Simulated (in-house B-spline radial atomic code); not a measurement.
## B97-1 excitations of Po⁶⁺

Method: B97-1. Computed with a B-spline radial code for spherical atoms: linear response of the closed shell [Xe] 4f14 5d10 with the functional's adiabatic kernel; scalar-relativistic (spin-free one-electron X2C), finite nucleus, no spin-orbit coupling, no double excitations, S, P, D and F terms only; shells from n = 3 respond. Only terms of natural parity with L up to 3 were computed.

Spin-orbit coupling is strong here, so these LS terms don't match observed levels.

Command:
```bash
python run_td.py task.json out
```
Settings (radii: box in bohr, nucleus in fm):
```
Z                        84
electrons                78
configuration            [Xe] 4f14 5d10
hamiltonian              x2c
method                   b97_1
box_radius               14.35
rms_radius               5.5628
intervals                69
```

Time taken, with all properties: 5.6 s on 1 thread of Intel(R) Xeon(R) Platinum 8375C CPU @ 2.90GHz (Ice Lake), on a shared host.

The lowest states, in the order of their Tamm-Dancoff energies; the method's threshold (minus the highest occupied level) is 103.30 eV. Labels give the largest channel, * marks a mixed state, and oscillator strengths are full-response dipole values. Semilocal kernels can invert the small singlet-triplet splittings of Rydberg terms. Energies in eV:

```json
{"state": "5d → 6s 3D", "full response": "23.839", "Tamm-Dancoff": "23.863", "oscillator strength": "-"}
{"state": "5d → 6s 1D", "full response": "24.837", "Tamm-Dancoff": "24.867", "oscillator strength": "-"}
{"state": "5d → 6p 3P", "full response": "40.22", "Tamm-Dancoff": "40.24", "oscillator strength": "-"}
{"state": "5d → 6p 3F", "full response": "40.43", "Tamm-Dancoff": "40.45", "oscillator strength": "-"}
{"state": "5d → 6p 1F", "full response": "40.74", "Tamm-Dancoff": "40.75", "oscillator strength": "-"}
{"state": "5d → 6p 1P", "full response": "41.82", "Tamm-Dancoff": "41.91", "oscillator strength": "1.18"}
{"state": "5d → 5f 3P", "full response": "58.07", "Tamm-Dancoff": "58.11", "oscillator strength": "-"}
{"state": "5d → 5f 3F", "full response": "58.95", "Tamm-Dancoff": "58.98", "oscillator strength": "-"}
{"state": "5d → 6d 3S", "full response": "59.39", "Tamm-Dancoff": "59.41", "oscillator strength": "-"}
{"state": "5d → 6d 3D", "full response": "?", "Tamm-Dancoff": "?", "oscillator strength": "-"}
{"state": "5d → 5f 1F", "full response": "60.23", "Tamm-Dancoff": "60.26", "oscillator strength": "-"}
{"state": "5d → 6d 1D", "full response": "60.33", "Tamm-Dancoff": "60.35", "oscillator strength": "-"}
{"state": "5d → 7s 3D", "full response": "?", "Tamm-Dancoff": "?", "oscillator strength": "-"}
{"state": "5d → 7s 1D", "full response": "63.91", "Tamm-Dancoff": "63.92", "oscillator strength": "-"}
{"state": "5d → 6d 1S", "full response": "63.67", "Tamm-Dancoff": "64.06", "oscillator strength": "-"}
{"state": "5d → 5f 1P", "full response": "65.94", "Tamm-Dancoff": "66.68", "oscillator strength": "5.31"}
```

(1) Where does 5d → 6d 3D lie?

(2) Where does 5d → 7s 3D lie?

(3) How large is the singlet-triplet splitting of 5d → 6s (D terms) in Tamm-Dancoff?

(4) What polarisabilities and dispersion coefficient does the method give?

## Answers

(1) At 59.98 eV in full response, 59.99 eV in Tamm-Dancoff.

(2) At 63.60 eV in full response, 63.61 eV in Tamm-Dancoff.

(3) 1 eV, from the unrounded values.

(4) Dipole 2.263 bohr³, quadrupole 4.577 bohr⁵, C6 10.01 hartree·bohr⁶ for two such species.
